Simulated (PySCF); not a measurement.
Compound: (HZn-mu-SMe)2, C2H8S2Zn2 (singlet state).
Bonds: Zn1–S3, Zn1–S7, S3–C4, S3–Zn5, Zn5–S7, S7–C8. Hydrogens: H2 on Zn1; H9, H10, H11 on C4; H6 on Zn5; H12, H13, H14 on C8.

Computed, not measured: PySCF 2.14.0, delta-SCF UKS SCAN, pcX-2 on the ionised atom (unc-x2c-TZVPall on a metal), pcseg-1 elsewhere, spin-free X2C. These are vertical core ionisation energies against the vacuum level, from separate self-consistent calculations with and without the core hole.

One binding energy is withheld.

```
atom(s)   bonded to     level  binding energy (eV)
  C4/C8   S and 3 H      C 1s               291.39
  S3/S7  C and 2 Zn      S 1s                    ?
Zn1/Zn5   2 S and H  Zn 2p3/2              1026.29
```

Problem. What is the S 1s binding energy of S3/S7?

Solution. 2476.39 eV (sulfur bonded to C and 2 Zn).

Problem. Which photon energy gives electrons from Zn 2p3/2 of Zn1/Zn5 a kinetic energy of 100 eV, and what is their de Broglie wavelength?

Solution. hν = 1026.29 + 100 = 1126.29 eV, recoil neglected; λ = 12.264 Å/√(E/eV) = 1.23 Å.

The first atom of each set that the bonding makes equivalent was ionised and stands for the set. Not every level is listed. Spin–orbit and ligand-field terms were added within each 2p shell after the spin-free SCF. 2p1/2 minus 2p3/2 (ligand field included): Zn 24.14 eV. Satellites of the metal's 2p lines aren't described. Geometry: PBE0-D3(BJ)/def2-SVP; no solvent, vibrations or thermal averaging. Metal 2p energies of this one-determinant scheme are less reliable than its 1s energies.

Time: 38 s of wall time; peak memory 0.97 GiB. Hardware: one thread, Arm Neoverse V2 (aarch64), no GPU, on a shared host.
